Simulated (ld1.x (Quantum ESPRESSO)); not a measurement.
## Logarithmic derivatives: Ir, TM

Ir (Z = 77), norm-conserving Troullier–Martins (Kleinman–Bylander form), made with ld1.x (Quantum ESPRESSO) 7.5 (LDA (PZ), scalar-relativistic). Core [Xe] 4f14, reference 5d6 6s0 6p0 (charge +3). Waves: 6s (bound, empty): rc 2.30 bohr; 5d (bound): rc 2.05 bohr; 6p (bound, empty): rc 2.30 bohr. Local part: the p channel. Core correction: none.

The phase is arctan(r·u′/u) with u = r·R(r), unwrapped; energies in Ry, scanned from -5 to 5 Ry. A pole is an energy at which the radial function vanishes at the test radius. The pseudo phase is shifted by a multiple of π to meet the all-electron one at the reference energy, and phase errors are pseudo minus all-electron; the curves can meet again beyond the range given. Levels narrower than the energy grid can be missing from the lists of poles.

```csv
channel,radius (bohr),reference energy (Ry),"poles, all-electron","poles, pseudo",unbroken range about the reference energy with phases within 0.05 rad,phase error 1 Ry above the reference energy (rad)
s,2.49,-2.34,-0.04,"-2.67, 0.37",-2.5 to 1.5,+0.025
p,2.49,-1.68,1.86,0.77,below -0.5,-0.046
d,2.49,-2.73,"-2.31, 4.99",-2.28,below -1.1,+0.025
```

Note: ghost state, extra bound levels that the all-electron valence spectrum of the same l lacks: s at -36.6 eV. A true bound ghost makes a file unfit for plane-wave use.

Phases in the d channel:

| E (Ry) | all-electron | pseudo |
| --- | --- | --- |
| -5.00 | 1.319 | 1.327 |
| -4.74 | 1.303 | 1.312 |
| -4.48 | 1.282 | 1.292 |
| -4.22 | 1.254 | 1.266 |
| -3.96 | 1.213 | 1.228 |
| -3.70 | 1.149 | 1.168 |
| -3.44 | 1.024 | 1.051 |
| -3.18 | 0.685 | 0.727 |
| -2.92 | -0.512 | -0.491 |
| -2.66 | -1.306 | -1.305 |
| -2.40 | -1.527 | -1.519 |
| -2.14 | -1.627 | -1.613 |
| -1.88 | -1.690 | -1.668 |
| -1.62 | -1.737 | -1.708 |
| -1.36 | -1.779 | -1.740 |
| -1.10 | -1.821 | -1.770 |
| -0.84 | -1.866 | -1.798 |
| -0.58 | -1.919 | -1.827 |
| -0.32 | -1.987 | -1.859 |
| -0.06 | -2.078 | -1.894 |
| 0.20 | -2.211 | -1.936 |
| 0.46 | -2.419 | -1.987 |
| 0.72 | -2.757 | -2.052 |
| 0.98 | -3.239 | -2.136 |
| 1.24 | -3.708 | -2.252 |
| 1.50 | -4.025 | -2.417 |
| 1.76 | -4.220 | -2.655 |
| 2.02 | -4.343 | -2.980 |
| 2.28 | -4.427 | -3.356 |
| 2.54 | -4.487 | -3.693 |
| 2.80 | -4.533 | -3.943 |
| 3.06 | -4.569 | -4.117 |
| 3.32 | -4.598 | -4.237 |
| 3.58 | -4.623 | -4.325 |
| 3.84 | -4.644 | -4.390 |
| 4.10 | -4.662 | -4.440 |
| 4.36 | -4.678 | -4.480 |
| 4.62 | -4.693 | -4.513 |
| 4.88 | -4.707 | -4.540 |

Time and hardware: the calculation behind this took 4 s of wall time on one thread (processor not recorded).
